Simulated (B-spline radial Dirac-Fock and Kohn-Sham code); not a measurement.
At⁹⁺: scattering cross sections and density moments

System: At⁹⁺, [Xe] 4f14 5d8.

Input of the calculation (task.json; shells as n, l, electrons):

```json
{"items": [{
  "Z": 85,
  "q": 9,
  "cfg": [[1, 0, 2], [2, 0, 2], [2, 1, 6], [3, 0, 2], [3, 1, 6], [3, 2, 10], [4, 0, 2], [4, 1, 6], [4, 2, 10], [4, 3, 14], [5, 0, 2], [5, 1, 6], [5, 2, 8]],
  "A": 210,
  "rrms": 5.5391,
  "do": ["scatter"],
  "s": [0.0, 0.05, 0.1, 0.15, 0.2, 0.25, 0.3, 0.35, 0.4, 0.45, 0.5, 0.6, 0.7, 0.8, 0.9, 1.0, 1.1, 1.2, 1.4, 1.6, 1.8, 2.0, 2.5, 3.0, 3.5, 4.0, 5.0, 6.0],
  "pz": [0, 0.1, 0.2, 0.3, 0.4, 0.5, 0.6, 0.8, 1.0, 1.2, 1.4, 1.6, 1.8, 2.0, 2.5, 3.0, 4.0, 5.0, 7.0, 10.0, 15.0, 20.0, 30.0, 40.0, 60.0, 100.0],
  "hv_scatter": [1000, 2000, 10000, 17479.3, 50000, 100000, 200000, 1000000]
}]}
```

Launch: `python xray_run.py task.json out`

Level of theory: Dirac-Fock densities; an atomic code on a B-spline grid.

```
Sum of ⟨r⟩                          : 31.44 bohr
Sum of ⟨r²⟩                         : 22.98 bohr²
Sum of ⟨1/r⟩                        : 680.48 per bohr
Langevin diamagnetic susceptibility : -18.2 × 10⁻⁶ cm³/mol
Lamb shielding (α²/3)Σ⟨1/r⟩         : 12080 ppm
```

Coherent scattering is the Thomson cross section weighted by f₀², without anomalous dispersion; incoherent scattering is Klein-Nishina weighted by S. The Lamb formula is the non-relativistic shielding expression. Electron correlation is left out. A dash stands where the photon energy is too low for the impulse approximation behind that column.

```
hν (keV)  coherent (b)  incoherent (b)  incoherent per electron (b)
       1          3788               –                            –
       2          3634           1.182                       0.0155
      10          1807           11.18                        0.147
 17.4793          1023           17.59                        0.231
      50         245.8           28.64                        0.377
     100         80.17           30.78                        0.405
     200         23.71           28.25                        0.372
    1000         1.142           15.86                        0.209
```

Incoherent scattering overtakes coherent scattering between 100 and 200 keV.
